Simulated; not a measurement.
The numbers below are computed, except where a source is named.
Species: Rn LVI. Configuration: [Ar] 3d10 4s2 4p1 (the NIST ground configuration). Code: a radial shooting solver on a logarithmic mesh with Libxc functionals. Model: Dirac Kohn-Sham, PBE, spin-unpolarised, spherical densities, point nucleus; open shells fill j = l - 1/2 first.

Normalised radial functions P(r) = r R(r) (large component), r in bohr:

r           4s1/2
0.002165   0.4454
0.003079   0.5283
0.004413   0.5966
0.006275   0.6170
0.008995   0.5435
0.01289    0.3191
0.01833   -0.0737
0.02628   -0.5812
0.03766   -0.9311
0.05355   -0.7111
0.07676    0.2719
0.1091     1.2698
0.1564     0.8593
0.2242    -1.1026
0.3188    -2.1533
0.457     -1.1812
0.655     -0.2017
0.9314    -0.0085

4s1/2: eigenvalue -3610.9 eV, 3 radial nodes at r = 0.0173, 0.0707, 0.186 bohr, <r> = 0.316 bohr, 90 % of the charge inside 0.447 bohr.

Timing: the run behind this took 0.11 s of wall time on one thread (processor not recorded).
